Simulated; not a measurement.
Process, species as SMILES: C1([CH2])CC=1 -> [CH2-]C1=CC1 (an electron is taken up)
All structures are relaxed separately with B3LYP-D3(BJ); no conformer search. At least one UHF reference is markedly spin-contaminated, which strains HF and MP2.
Geometry of the first species:
SMILES: [CH2]C1CC=1
```xyz
9

C      1.5995     0.1515    -0.1537
C      0.2550     0.0828     0.0121
C     -0.9022     0.5682     0.4947
C     -0.9983    -0.6972    -0.2803
H      2.1338    -0.6062    -0.7095
H      2.1689     0.9695     0.2686
H     -1.4378     1.3190     1.0464
H     -1.1757    -1.6355     0.2450
H     -1.4136    -0.6788    -1.2877
```
Charge 0, spin multiplicity 2.

Wanted: adiabatic electron affinity (electronic energy difference), positive where the reaction releases energy, in eV. Correlated levels leave the core frozen; radicals and triplets are spin-unrestricted; no spin-orbit term is included. No relativistic terms. Anions need diffuse functions: plain sets have none, and the def2-D sets add few, on some elements no p functions. Basis-set limits of correlation are two-point, X^-3; Hartree-Fock from the larger set. The bracket is a focal-point correction in the basis named.

| level | program | adiabatic electron affinity (eV) |
|---|---|---|
| HF/STO-3G | unnamed code | -5.03 |
| BLYP-D3(BJ)/def2-TZVPD | unnamed code + dftd3 | 0.71 |

Q: Predict the RI-MP2/CBS(aug-cc-pVTZ,aug-cc-pVQZ)+[CCSD(T)-MP2]/aug-cc-pVTZ result.

A: 0.89 eV
